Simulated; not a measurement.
The table gives one normalised radial function P(r) = r R(r) of Hs+ in [Rn] 5f14 6d5 7s2 (r in bohr). All-electron calculation, scalar-relativistic Kohn-Sham, PBEsol, spin-unpolarised, spherical densities, finite nucleus; Fermi nuclear charge, rms radius 5.97 fm (estimated from 0.836 A^(1/3) + 0.57 fm). Program: a radial shooting solver on a logarithmic mesh with Libxc functionals.

| r | P |
|---|---|
| 0.0004656 | 0.0000 |
| 0.0007404 | 0.0000 |
| 0.001178 | 0.0000 |
| 0.001888 | 0.0000 |
| 0.003003 | 0.0000 |
| 0.004775 | 0.0000 |
| 0.007595 | 0.0002 |
| 0.01218 | 0.0009 |
| 0.01937 | 0.0044 |
| 0.0308 | 0.0200 |
| 0.04898 | 0.0784 |
| 0.07853 | 0.2502 |
| 0.1249 | 0.5513 |
| 0.1986 | 0.6708 |
| 0.3159 | 0.0336 |
| 0.5065 | -1.0136 |
| 0.8055 | -1.1531 |
| 1.281 | -0.5563 |
| 2.038 | -0.1271 |
| 3.267 | -0.0112 |
| 5.195 | -0.0003 |
| 8.262 | 0.0000 |

Which n and l does it have? It may be an empty orbital.

Answer. n = 5, l = 3: the number of nodes gives n - l - 1 = 1, the rise at small r (about r^(l+1), flatter next to the nucleus through relativity) gives l, and the extent must fit the shell. The curve is that of 5f. 5f: eigenvalue -52.964 eV, 1 radial node at r = 0.321 bohr, <r> = 0.801 bohr, 90 % of the charge inside 1.22 bohr.

Run time: the run behind this took 0.25 s of wall time on one thread (processor not recorded).
